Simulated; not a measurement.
Species: the argon ion Ar+. Configuration: [Ne] 3s2 3p5 (the NIST ground configuration).

Calculated with a radial shooting solver on a logarithmic mesh with Libxc functionals: non-relativistic Kohn-Sham, SCAN, spin-polarised, spherical densities, point nucleus; open shells are filled with parallel spins first; meta-GGA in the generalised Kohn-Sham scheme.

Energy parts (hartree):
total: -527.00029
kinetic: 526.43223
electron-nucleus: -1246.09785
Hartree: 223.21310
exchange-correlation: -30.54778

Orbitals (lengths in bohr, moments of r in powers of bohr; <r^-3> diverges for s and p1/2; r(max) is where P^2 peaks):
orbital	occ.	eigenvalue (hartree)	r(max)	<r>	<r^-3>
1s up	1	-115.2633	0.05656	0.08623	-
1s down	1	-115.2522	0.05655	0.08622	-
2s up	1	-11.55544	0.3399	0.4146	-
2s down	1	-11.54981	0.3400	0.4146	-
2p up	3	-9.09262	0.2817	0.3765	125.3
2p down	3	-9.08085	0.2819	0.3766	125.1
3s up	1	-1.40897	1.169	1.375	-
3s down	1	-1.35402	1.173	1.384	-
3p up	3	-0.85340	1.262	1.542	11.08
3p down	2	-0.80246	1.267	1.561	10.86

The highest occupied level is 3p down at -21.836 eV. Virial ratio -V/T = 2.00108. The spin density at the nucleus is 0.1934 e/bohr^3 (1s -0.2074, 2s 0.1895, 3s 0.2113), a Fermi contact field of 10.1 T. The density falls to 0.001 e/bohr^3 at r = 3.42 bohr. For comparison, the ionisation energy in NIST's Atomic Spectra Database is 27.630 eV (measured). In exact Kohn-Sham theory the highest level is minus the ionisation energy, but local and semilocal functionals leave it too shallow, through self-interaction and a potential that decays too fast; potentials with the right tail come closer. The electron density at the nucleus is 3843 e/bohr^3. Spin moment in Bohr magnetons: 1. Summed over all electrons, <r^2> = 20.05 bohr^2, which gives a Langevin (diamagnetic) susceptibility term of -15.9 x 10^-6 cm^3/mol.

The calculation behind this took 0.19 s on one thread (processor not recorded).
